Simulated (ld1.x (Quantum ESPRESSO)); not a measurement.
**Building the ultrasoft potential for iodine (I) (PBE, fully relativistic).**

ld1.x (Quantum ESPRESSO) 7.5 input, shortened:

```
&input
   title='I', zed=53., rel=2, dft='PBE', iswitch=3,
   config='[Kr] 4d10 5s2 5p5', rel_dist='average'
 /
 &inputp
   pseudotype=3, tm=.true., lloc=-1, rcloc=1.35,
   nlcc=.true.,
   which_augfun='PSQ', rmatch_augfun_nc=.true.
 /
6
4S  1  0   2.00   0.00  0.95  1.15  0.0
5S  2  0   2.00   0.00  0.95  1.15  0.0
4P  2  1   6.00   0.00  1.35  1.40  0.0
5P  3  1   5.00   0.00  1.35  1.40  0.0
4D  3  2  10.00   0.00  1.00  1.20  0.0
4D  3  2   0.00  -2.50  1.00  1.20  0.0
 &test
   configts(1)='4s2 4p6 4d10 5s2 5p5'
 /
```

Open shells are filled in proportion to 2j + 1 (rel_dist='average').

What the tests gave:

| Quantity | Value |
| --- | --- |
| Configuration tests | test run stopped at test 1 of 7 (negative rho) |
| Lowest eigenvalue of the overlap operator | -126.73 (p1/2 channel); it is negative, so in a basis up to 400 Ry S is not positive definite and the file is unfit for use |
| Density cutoff estimated by the generator | 921 Ry |

The ghost test of this file was not conclusive. Its overlap operator is not positive definite in a basis up to 400 Ry (lowest eigenvalue s -0.59, p1/2 -126.73, p3/2 -2.58), so the file is unfit for use: the generalised eigenproblem breaks down once the basis is large enough, and its test numbers describe a broken file.

Generation and tests took about 1.8 s on one core of a shared server CPU.
